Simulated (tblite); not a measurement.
A geometry optimisation, step by step.

Species: C₅H₇O₂Si (doublet state).
Numbering: `[CH:1]#[C:2][Si@@:3]1([OH:4])[O:5][CH2:6][C:7]1[CH3:8]` (hydrogens: H9 on C1; H10 on O4; H11, H12 on C6; H13, H14, H15 on C8)
Bond orders are those of one Lewis drawing.

Computed with GFN2-xTB (tblite), gas phase: L-BFGS steps from a force-field or distance-geometry start until the largest atomic force falls under 0.01 eV/Å. 12 of its 89 geometries are shown.

Step 0: E = -653.8097 eV, largest atomic force 3.374 eV/Å
```
atom  x, y, z in Å  |  force x, y, z in eV/Å
C1      2.556    1.548    1.115   -0.132  -0.099  -0.102
C2      1.885    0.728    0.537    0.805   0.468   0.388
Si3     0.885   -0.553   -0.323    2.851  -1.206  -1.204
O4      1.543   -1.206   -1.683    0.168  -0.715   0.466
O5      0.283   -1.760    0.640   -0.871  -0.080   1.064
C6     -1.059   -1.176    0.697    0.434  -0.724  -0.134
C7     -0.848   -0.247   -0.433   -2.855   1.796   0.086
C8     -1.536    1.048   -0.537   -0.990   0.226  -0.543
H9      3.141    2.280    1.621   -0.275  -0.295  -0.211
H10     1.439   -2.176   -1.726    0.193   0.909  -0.081
H11    -1.829   -1.933    0.514    0.226  -0.128   0.119
H12    -1.255   -0.702    1.672    0.156  -0.128  -0.199
H13    -1.350    1.687    0.334    0.013  -0.049  -0.102
H14    -1.230    1.577   -1.448    0.041  -0.078   0.330
H15    -2.628    0.895   -0.600    0.237   0.105   0.122
```

Step 8: E = -654.2181 eV, largest atomic force 0.442 eV/Å
```
atom  x, y, z in Å  |  force x, y, z in eV/Å
C1      2.551    1.529    1.096   -0.105  -0.363  -0.230
C2      2.012    0.632    0.496    0.225   0.299   0.154
Si3     0.934   -0.615   -0.350   -0.200   0.076   0.022
O4      1.702   -1.272   -1.620    0.033  -0.121   0.123
O5      0.260   -1.717    0.717   -0.109  -0.032  -0.104
C6     -1.069   -1.179    0.694    0.222  -0.059   0.187
C7     -0.879   -0.156   -0.379   -0.014  -0.179  -0.102
C8     -1.638    1.098   -0.547    0.049   0.166   0.108
H9      3.098    2.269    1.608   -0.044  -0.004  -0.017
H10     1.496   -2.186   -1.813    0.076   0.087  -0.070
H11    -1.784   -1.996    0.522    0.088   0.244  -0.085
H12    -1.269   -0.730    1.673   -0.178  -0.030   0.039
H13    -1.417    1.747    0.310   -0.180   0.053  -0.011
H14    -1.273    1.621   -1.433   -0.195  -0.050  -0.006
H15    -2.727    0.963   -0.593    0.333  -0.086  -0.009
```

Step 16: E = -654.2613 eV, largest atomic force 0.145 eV/Å
```
atom  x, y, z in Å  |  force x, y, z in eV/Å
C1      2.579    1.494    1.071   -0.056  -0.029  -0.044
C2      2.033    0.613    0.460    0.060   0.079   0.070
Si3     0.932   -0.632   -0.351    0.011   0.054   0.058
O4      1.777   -1.303   -1.560   -0.039  -0.036   0.028
O5      0.246   -1.711    0.732   -0.031  -0.021  -0.039
C6     -1.069   -1.153    0.710    0.046  -0.051   0.026
C7     -0.867   -0.130   -0.361    0.086  -0.014   0.033
C8     -1.639    1.117   -0.530   -0.025  -0.049   0.000
H9      3.081    2.257    1.594    0.052  -0.028  -0.025
H10     1.532   -2.174   -1.865    0.024   0.011  -0.031
H11    -1.785   -1.949    0.481   -0.046   0.047  -0.037
H12    -1.314   -0.744    1.698   -0.011   0.038  -0.027
H13    -1.476    1.790    0.324   -0.046  -0.049  -0.129
H14    -1.324    1.628   -1.440   -0.042   0.022   0.094
H15    -2.709    0.905   -0.582    0.018   0.023   0.022
```

Step 24: E = -654.2696 eV, largest atomic force 0.071 eV/Å
```
atom  x, y, z in Å  |  force x, y, z in eV/Å
C1      2.589    1.503    1.068    0.021  -0.052  -0.020
C2      2.047    0.613    0.468    0.019   0.005   0.067
Si3     0.944   -0.643   -0.329   -0.007   0.062   0.006
O4      1.792   -1.314   -1.536    0.008   0.011   0.012
O5      0.234   -1.730    0.731   -0.041   0.044  -0.037
C6     -1.070   -1.148    0.708   -0.011  -0.002  -0.005
C7     -0.847   -0.115   -0.346    0.034   0.012  -0.008
C8     -1.651    1.109   -0.529    0.009   0.001   0.008
H9      3.118    2.255    1.582    0.005  -0.008  -0.038
H10     1.545   -2.166   -1.889   -0.015   0.022   0.022
H11    -1.809   -1.915    0.454   -0.008  -0.030   0.010
H12    -1.321   -0.739    1.693    0.014  -0.013   0.010
H13    -1.508    1.795    0.315   -0.027  -0.032  -0.031
H14    -1.351    1.634   -1.435   -0.040  -0.030   0.018
H15    -2.716    0.870   -0.573    0.040   0.010  -0.015
```

Step 32: E = -654.2759 eV, largest atomic force 0.057 eV/Å
```
atom  x, y, z in Å  |  force x, y, z in eV/Å
C1      2.640    1.495    1.068   -0.002  -0.034  -0.016
C2      2.067    0.590    0.522    0.011   0.048  -0.004
Si3     0.950   -0.632   -0.307    0.019   0.011   0.053
O4      1.813   -1.300   -1.505   -0.018   0.033  -0.009
O5      0.216   -1.742    0.712   -0.009   0.001   0.001
C6     -1.079   -1.146    0.695    0.011  -0.007   0.025
C7     -0.838   -0.097   -0.337    0.019  -0.022  -0.043
C8     -1.671    1.102   -0.536   -0.014   0.013   0.011
H9      3.182    2.262    1.545    0.012  -0.038  -0.010
H10     1.536   -2.133   -1.881    0.008   0.001   0.000
H11    -1.832   -1.898    0.438    0.017  -0.018  -0.019
H12    -1.318   -0.746    1.687   -0.023   0.001   0.038
H13    -1.553    1.793    0.306   -0.016   0.017  -0.019
H14    -1.391    1.632   -1.444    0.003  -0.020   0.011
H15    -2.726    0.828   -0.580   -0.018   0.014  -0.020
```

Step 40: E = -654.2809 eV, largest atomic force 0.107 eV/Å
```
atom  x, y, z in Å  |  force x, y, z in eV/Å
C1      2.706    1.475    1.066   -0.036  -0.007  -0.023
C2      2.077    0.595    0.542    0.042   0.044   0.043
Si3     0.945   -0.620   -0.273    0.017   0.106   0.000
O4      1.807   -1.249   -1.493   -0.024  -0.032   0.016
O5      0.207   -1.740    0.731    0.047   0.042  -0.043
C6     -1.091   -1.149    0.699    0.036  -0.058   0.038
C7     -0.844   -0.089   -0.319    0.006   0.006  -0.004
C8     -1.696    1.091   -0.546   -0.027   0.061  -0.014
H9      3.277    2.235    1.519    0.017  -0.049  -0.001
H10     1.543   -2.086   -1.866    0.014  -0.026  -0.043
H11    -1.826   -1.907    0.413   -0.055  -0.021   0.020
H12    -1.343   -0.767    1.694   -0.069   0.001   0.028
H13    -1.609    1.805    0.280    0.011  -0.023   0.019
H14    -1.411    1.612   -1.457    0.041  -0.003  -0.044
H15    -2.747    0.805   -0.609   -0.020  -0.042   0.006
```

Step 48: E = -654.2870 eV, largest atomic force 0.032 eV/Å
```
atom  x, y, z in Å  |  force x, y, z in eV/Å
C1      2.792    1.459    1.063    0.016   0.022   0.015
C2      2.099    0.610    0.572   -0.020  -0.016  -0.019
Si3     0.935   -0.577   -0.241    0.006   0.009  -0.003
O4      1.792   -1.191   -1.474    0.004  -0.016   0.006
O5      0.206   -1.715    0.753    0.016   0.009   0.007
C6     -1.106   -1.157    0.709    0.011  -0.009   0.004
C7     -0.860   -0.074   -0.287    0.007  -0.007  -0.010
C8     -1.734    1.079   -0.564   -0.003   0.006  -0.006
H9      3.422    2.183    1.495    0.006  -0.014   0.015
H10     1.556   -2.031   -1.861   -0.023   0.005   0.003
H11    -1.822   -1.925    0.394    0.001  -0.009  -0.008
H12    -1.400   -0.806    1.705    0.007   0.021  -0.001
H13    -1.682    1.813    0.247   -0.012  -0.008   0.009
H14    -1.426    1.579   -1.480   -0.012   0.008  -0.009
H15    -2.775    0.763   -0.650   -0.004  -0.001  -0.002
```

Step 56: E = -654.2891 eV, largest atomic force 0.037 eV/Å
```
atom  x, y, z in Å  |  force x, y, z in eV/Å
C1      2.822    1.452    1.070    0.016   0.002   0.022
C2      2.101    0.632    0.571    0.006  -0.028  -0.024
Si3     0.936   -0.556   -0.238    0.010  -0.007   0.000
O4      1.792   -1.190   -1.463   -0.026  -0.011  -0.001
O5      0.219   -1.690    0.770    0.001   0.003  -0.004
C6     -1.101   -1.154    0.708    0.001   0.013  -0.004
C7     -0.865   -0.077   -0.298   -0.002   0.012   0.004
C8     -1.749    1.069   -0.575   -0.009  -0.001  -0.002
H9      3.474    2.148    1.514   -0.006   0.009   0.005
H10     1.518   -2.016   -1.857    0.014   0.015  -0.002
H11    -1.802   -1.936    0.392    0.012   0.006   0.019
H12    -1.406   -0.796    1.698   -0.012   0.006  -0.012
H13    -1.713    1.798    0.242    0.001  -0.010   0.003
H14    -1.444    1.579   -1.486   -0.003   0.001   0.000
H15    -2.787    0.744   -0.667   -0.003  -0.011  -0.005
```

Step 64: E = -654.2900 eV, largest atomic force 0.033 eV/Å
```
atom  x, y, z in Å  |  force x, y, z in eV/Å
C1      2.830    1.445    1.082   -0.017  -0.017  -0.022
C2      2.115    0.632    0.561    0.013   0.007   0.021
Si3     0.939   -0.550   -0.240    0.015  -0.009  -0.006
O4      1.785   -1.192   -1.467   -0.003  -0.013  -0.018
O5      0.225   -1.676    0.778    0.008   0.011   0.008
C6     -1.097   -1.147    0.708    0.002  -0.005   0.009
C7     -0.864   -0.077   -0.305   -0.014  -0.002   0.005
C8     -1.755    1.064   -0.580    0.001   0.000   0.007
H9      3.479    2.142    1.530   -0.005  -0.007   0.006
H10     1.507   -2.016   -1.863    0.007   0.020   0.008
H11    -1.791   -1.937    0.400   -0.006   0.014   0.002
H12    -1.411   -0.779    1.693    0.006  -0.001  -0.005
H13    -1.724    1.787    0.244   -0.015   0.000  -0.010
H14    -1.452    1.582   -1.487   -0.007   0.001   0.000
H15    -2.791    0.731   -0.675    0.014   0.002  -0.005
```

Step 72: E = -654.2904 eV, largest atomic force 0.017 eV/Å
```
atom  x, y, z in Å  |  force x, y, z in eV/Å
C1      2.843    1.438    1.083   -0.004  -0.005   0.008
C2      2.123    0.626    0.567    0.000   0.007  -0.001
Si3     0.941   -0.546   -0.238    0.002  -0.002  -0.007
O4      1.780   -1.183   -1.472    0.002  -0.011  -0.004
O5      0.229   -1.667    0.787   -0.004  -0.004  -0.012
C6     -1.095   -1.141    0.711   -0.004  -0.002   0.011
C7     -0.862   -0.074   -0.304   -0.010   0.001   0.010
C8     -1.762    1.060   -0.584   -0.003   0.002   0.000
H9      3.494    2.129    1.537    0.003   0.001   0.000
H10     1.503   -2.008   -1.865    0.002   0.008  -0.001
H11    -1.788   -1.933    0.403    0.003  -0.002  -0.001
H12    -1.412   -0.772    1.694    0.009   0.007   0.012
H13    -1.745    1.782    0.240   -0.004  -0.001  -0.007
H14    -1.459    1.581   -1.489    0.001   0.003   0.000
H15    -2.793    0.716   -0.686    0.005  -0.002  -0.007
```

Step 80: E = -654.2912 eV, largest atomic force 0.034 eV/Å
```
atom  x, y, z in Å  |  force x, y, z in eV/Å
C1      2.852    1.419    1.101    0.000  -0.013  -0.022
C2      2.129    0.620    0.570    0.017   0.018  -0.007
Si3     0.943   -0.541   -0.246   -0.005   0.002   0.002
O4      1.775   -1.176   -1.486    0.013   0.030   0.009
O5      0.237   -1.661    0.782   -0.023  -0.007   0.006
C6     -1.083   -1.125    0.728   -0.007   0.001  -0.008
C7     -0.859   -0.061   -0.292   -0.005  -0.002   0.015
C8     -1.776    1.053   -0.596    0.009  -0.020  -0.012
H9      3.511    2.101    1.556   -0.003   0.005   0.017
H10     1.495   -1.996   -1.886   -0.011  -0.016  -0.004
H11    -1.787   -1.912    0.430    0.001   0.012   0.017
H12    -1.382   -0.752    1.716    0.013  -0.013  -0.017
H13    -1.802    1.776    0.226   -0.001  -0.001   0.013
H14    -1.464    1.581   -1.494    0.021   0.006  -0.012
H15    -2.794    0.682   -0.729   -0.020  -0.001   0.004
```

Step 88: E = -654.2917 eV, largest atomic force 0.007 eV/Å
```
atom  x, y, z in Å  |  force x, y, z in eV/Å
C1      2.858    1.410    1.106   -0.005  -0.001  -0.002
C2      2.133    0.621    0.564    0.003   0.001   0.000
Si3     0.942   -0.537   -0.250   -0.001   0.000   0.000
O4      1.769   -1.167   -1.497    0.002   0.003   0.002
O5      0.239   -1.663    0.776   -0.001   0.000   0.003
C6     -1.078   -1.119    0.738   -0.001  -0.001   0.000
C7     -0.859   -0.057   -0.285   -0.002   0.000   0.002
C8     -1.781    1.048   -0.605   -0.001  -0.003   0.002
H9      3.513    2.086    1.577    0.000  -0.001  -0.002
H10     1.489   -1.988   -1.894   -0.002   0.001  -0.001
H11    -1.792   -1.901    0.454    0.000   0.000   0.001
H12    -1.358   -0.743    1.730    0.000   0.001  -0.003
H13    -1.831    1.768    0.219    0.005   0.000   0.002
H14    -1.455    1.580   -1.496    0.000   0.001   0.003
H15    -2.794    0.669   -0.755    0.001  -0.002  -0.007
```

Q: Summarise the path.

A: The energy falls by 11.12 kcal/mol from step 0 to step 88; nine tenths of that is first reached at step 11. It falls at every step. The largest force goes from 3.374 to 0.007 eV/Å. Among the bonds Si3–C7 changes most, from 1.763 to 1.865 Å; the atoms move by 0.272 Å rms after alignment.

Q: Follow the three bonds and two angles with the largest change from start to end.

A: 
```tsv
step	E above end (kcal/mol)	largest force (eV/Å)	Si3–C7 (Å)	O5–C6 (Å)	Si3–O4 (Å)	Si3–C7–C8 (°)	C2–Si3–O4 (°)
0	11.12	3.374	1.763	1.465	1.646	128.1	116.4
4	4.42	0.678	1.840	1.425	1.624	130.9	116.3
8	1.70	0.442	1.870	1.434	1.623	135.1	110.7
11	1.10	0.190	1.868	1.424	1.621	134.6	108.8
15	0.77	0.153	1.867	1.427	1.621	136.2	107.3
19	0.61	0.103	1.864	1.426	1.620	138.0	107.2
23	0.53	0.076	1.865	1.427	1.620	139.1	106.9
27	0.46	0.076	1.867	1.426	1.621	139.9	107.0
31	0.38	0.068	1.865	1.426	1.621	140.9	106.4
34	0.35	0.042	1.868	1.426	1.621	140.9	106.4
38	0.30	0.082	1.866	1.426	1.621	141.4	106.0
42	0.18	0.112	1.865	1.428	1.621	141.8	104.4
46	0.12	0.041	1.863	1.427	1.622	141.8	104.3
50	0.10	0.033	1.865	1.427	1.622	141.8	104.1
54	0.07	0.063	1.865	1.426	1.623	141.4	104.6
57	0.06	0.045	1.865	1.426	1.623	141.9	104.3
61	0.05	0.033	1.865	1.426	1.622	142.1	104.2
65	0.04	0.019	1.865	1.426	1.623	142.0	104.4
69	0.03	0.016	1.866	1.426	1.623	142.2	104.3
73	0.03	0.019	1.865	1.426	1.623	142.3	104.5
77	0.02	0.032	1.865	1.426	1.623	142.7	104.5
80	0.01	0.034	1.865	1.426	1.623	143.2	104.7
84	0.00	0.020	1.864	1.426	1.623	143.0	104.8
88	0.00	0.007	1.865	1.426	1.623	143.3	104.6
```

What follows is the cost of the whole relaxation. Time: 0.47 s. Hardware: Arm Neoverse V2, one thread, on a shared host.
